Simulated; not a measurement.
Species: Si29H34(OCH3)2 nanodot, groups spread as far apart as possible, charge 0, multiplicity 1, gas phase. Level: PBE0-D3(BJ)/def2-SVP // PBE-D3(BJ)/def2-SVP.  1 Ha = 27.2114 eV.

```
state (all at the geometry of the parent)  total energy (Ha)
-----------------------------------------  -----------------
parent, N electrons                              -8640.12824
N − 1 electrons                                  -8639.84237
N + 1 electrons                                  -8640.16683
```

Q: Work out the vertical ionisation energy, the vertical electron affinity, and from them the chemical potential μ = −(IE + EA)/2, the hardness η = IE − EA and the electrophilicity μ²/(2η).

A: IE = E(N − 1) − E(N) = 0.28587 Ha = 7.78 eV. EA = E(N) − E(N + 1) = 0.03859 Ha = 1.05 eV. Both are measured against an electron at rest far away. Fundamental gap IE − EA = 6.73 eV. The basis has no diffuse functions, which puts the anion too high, so the affinity is too small and the gap too large. μ = −(7.78 + 1.05)/2 = -4.42 eV. η = 6.73 eV. μ²/(2η) = 1.45 eV.
